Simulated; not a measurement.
input.yaml

```yaml
crystal:
  periodic: [false, false, false]
  atoms:
    - { symbol: B, position_ang: [0.0, 0.0, 0.0] }
    - { symbol: O, position_ang: [0.0, 0.0, 1.76] }
    - { symbol: H, position_ang: [-0.9095, -0.2814, 2.0971] }
    - { symbol: F, position_ang: [1.1431, 0.0, -0.66] }
    - { symbol: C, position_ang: [-1.3856, 0.0, -0.8] }
    - { symbol: H, position_ang: [-1.9458, -0.9305, -0.5708] }
    - { symbol: H, position_ang: [-1.9898, 0.8797, -0.4946] }
    - { symbol: H, position_ang: [-1.1839, 0.0508, -1.8903] }
    - { symbol: S, position_ang: [0.0982, 2.076, 0.6906] }
    - { symbol: H, position_ang: [0.6507, 2.1151, 1.9763] }
    - { symbol: H, position_ang: [0.0529, 1.1186, 1.6867] }
basis:
  gaussian: { orbitals: def2-SVP }
hamiltonian:
  xc: hf
relax:
  f_tol: 0.15
  max_steps: 25
  restrain:
    - { distance: [0, 8], at: 1.89, k: 30.0 }
    - { distance: [10, 1], at: 1.01, k: 30.0 }
    - { distance: [0, 1], at: 2.61, k: 30.0 }
    - { distance: [10, 8], at: 2.6, k: 30.0 }
```

Run as:

```bash
$ dft run input.yaml --threads 2 --pin off --max-ram 3072MiB --backend cpu --events-out ev --progress --plain --runs-dir out
```

Hardware: 2 threads of Arm Neoverse V2, on a shared host.

Roughly how long does this run take, and how much memory?

27 s, with a peak of 0.2 GiB, for 14 ionic steps.
